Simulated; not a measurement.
Species: the fermium ion Fm12+. Configuration: [Hg] 5f6 6p2 (the NIST ground configuration). Method: non-relativistic Kohn-Sham, TPSS, spin-polarised, spherical densities, point nucleus; open shells are filled with parallel spins first (spin-orbit coupling, left out, can overturn this in heavy ions); meta-GGA in the generalised Kohn-Sham scheme; relativity is left out, which matters for an element this heavy; computed with a radial shooting solver on a logarithmic mesh with Libxc functionals.

Unscreened Slater integrals over Kohn-Sham orbitals (hartree). They are taken over the spin-up orbitals.

F0(6p,6p): 0.66880
F2(6p,6p): 0.37082
F0(6p,6s): 0.68613
G1(6p,6s): 0.48029
F0(6p,5f): 0.77582
F2(6p,5f): 0.31987
G2(6p,5f): 0.13485
G4(6p,5f): 0.11424
F0(6p,5d): 0.80121
F2(6p,5d): 0.28637
G1(6p,5d): 0.074666
G3(6p,5d): 0.077181
F0(6s,6s): 0.70558
F0(6s,5f): 0.80798
G3(6s,5f): 0.14687
F0(6s,5d): 0.83655
G2(6s,5d): 0.093092
F0(5f,5f): 1.0564
F2(5f,5f): 0.54803
F4(5f,5f): 0.36797
F6(5f,5f): 0.27431
F0(5f,5d): 1.1358
F2(5f,5d): 0.58518
F4(5f,5d): 0.39323
G1(5f,5d): 0.72602
G3(5f,5d): 0.45897
G5(5f,5d): 0.33160
F0(5d,5d): 1.2391
F2(5d,5d): 0.66015
F4(5d,5d): 0.45337

Derived for the open shells (J is the average intra-shell exchange parameter used in DFT+U). 5f: F4/F2 = 0.671, F6/F2 = 0.501, J = (286 F2 + 195 F4 + 250 F6)/6435 = 0.04616 hartree. 6p: J = F2/5 = 0.07416 hartree.

The run behind this took 0.24 s of wall time on one thread (processor not recorded).
